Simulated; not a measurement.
Results of a calculation; reference values are marked as such.
All-electron atom: Al V in [He] 2s1.5 2p5 3p0.5 (fractional occupations, a model configuration). Code: a radial shooting solver on a logarithmic mesh with Libxc functionals. Model: Dirac Kohn-Sham, PBE, spin-unpolarised, spherical densities, point nucleus; open shells are shared between the two j in proportion to 2j + 1.

Normalised radial functions P(r) = r R(r) (large component), r in bohr:

r,2s1/2
0.007788,0.1761
0.008781,0.1958
0.009822,0.2159
0.01107,0.2392
0.01249,0.2645
0.01397,0.2898
0.01575,0.3188
0.01775,0.3495
0.01986,0.3796
0.02239,0.4130
0.02525,0.4473
0.02824,0.4794
0.03184,0.5132
0.0359,0.5453
0.04015,0.5728
0.04527,0.5979
0.05104,0.6168
0.05709,0.6269
0.06437,0.6275
0.07258,0.6150
0.08118,0.5890
0.09153,0.5434
0.1032,0.4769
0.1154,0.3944
0.1301,0.2828
0.1467,0.1471
0.1641,-0.0002
0.1851,-0.1771
0.2086,-0.3689
0.2334,-0.5551
0.2631,-0.7537
0.2967,-0.9408
0.3318,-1.0949
0.3741,-1.2267
0.4218,-1.3143
0.4718,-1.3495
0.532,-1.3343
0.5998,-1.2656
0.6709,-1.1592
0.7564,-1.0102
0.8529,-0.8393
0.954,-0.6740
1.076,-0.5049
1.213,-0.3559
1.356,-0.2417
1.529,-0.1484
1.724,-0.0839
1.929,-0.0452
2.175,-0.0211
2.452,-0.0088
2.743,-0.0034
3.092,-0.0011
3.486,-0.0003
3.9,-0.0001
4.397,0.0000
4.957,0.0000
5.545,0.0000
6.252,0.0000

2s1/2: eigenvalue -185.47 eV, 1 radial node at r = 0.164 bohr, <r> = 0.596 bohr, 90 % of the charge inside 0.934 bohr.

Timing: the run behind this took 0.09 s of wall time on one thread (processor not recorded).
